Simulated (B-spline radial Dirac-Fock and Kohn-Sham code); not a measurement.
The K-LL Auger spectrum of Ac⁴³⁺

System: Ac⁴³⁺ in the configuration [Kr] 4d10.

Input of the calculation (task.json; shells as n, l, electrons):

```json
{"items": [{
  "Z": 89,
  "q": 43,
  "cfg": [[1, 0, 2], [2, 0, 2], [2, 1, 6], [3, 0, 2], [3, 1, 6], [3, 2, 10], [4, 0, 2], [4, 1, 6], [4, 2, 10]],
  "A": 227,
  "rrms": 5.6697,
  "do": ["binding", "quiet", "double"]
}]}
```

Command: `python xray_run.py task.json out`

Calculated with a radial B-spline solver, using ΔSCF Dirac-Fock with Breit, self-energy and vacuum polarisation, finite nucleus, configuration average. The two-hole levels come from diagonalising the Coulomb interaction among the jj configurations; intensities are independent-particle Coulomb rates. Kinetic energies are from the vacuum level. Electron correlation is not included. The rates lack the Breit term, which in heavy atoms raises K-L1L1 and K-L1L2. Labels follow the leading weight; the literature often keeps the label of the LS limit.

```csv
kinetic energy (eV),J,leading jj holes (weight),leading LS term (weight),intensity (%)
64748.7,0,L1L1 (1.00),¹S0 (1.00),14.9
65521.7,1,L1L2 (1.00),³P1 (0.64),21.1
65574.0,0,L1L2 (1.00),³P0 (1.00),3.6
66203.6,0,L2L2 (1.00),³P0 (0.66),2.4
68713.7,1,L1L3 (1.00),¹P1 (0.64),11.1
68818.0,2,L1L3 (1.00),³P2 (1.00),3.1
69477.8,2,L2L3 (1.00),¹D2 (0.67),32.7
69509.0,1,L2L3 (1.00),³P1 (1.00),0.2
72669.5,0,L3L3 (1.00),¹S0 (0.66),1.1
72732.7,2,L3L3 (1.00),³P2 (0.67),9.7
```

The strongest line, by its leading LS label ¹D2, lies at 69477.8 eV. The mean weight of the leading component is 1.00 in jj and 0.79 in LS coupling, so jj labels describe these levels better.
